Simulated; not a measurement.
The gradient vanishes at this geometry of H8Si5.

```xyz
13

Si     1.8014    -0.4048    -0.0576
Si    -0.0233    -0.3096     1.4206
Si     0.0249     0.3092    -1.4206
Si    -0.5478     1.7245     0.3663
Si    -1.2535    -1.3198    -0.3088
H      0.0504     0.6276    -2.8831
H      2.3742    -1.7590    -0.3429
H      2.9141     0.5707     0.1737
H     -0.0488    -0.6280     2.8832
H     -1.9727     2.1797     0.4414
H      0.3627     2.8832     0.6340
H     -2.7379    -1.1212    -0.2906
H     -0.9437    -2.7526    -0.6156
```
Charge 0, spin multiplicity 1.

Problem. Minimum or saddle, according to PBE/def2-TZVP, restricted?

Solution. Minimum. Vibrational wavenumbers (cm⁻¹): 127, 128, 270, 347, 348, 392, 404, 424, 425, 462, 481, 482, 498, 505, 505, 523, 523, 600, 600, 638, 638, 670, 890, 890, 920, 2137, 2137, 2138, 2144, 2150, 2154, 2156, 2156.
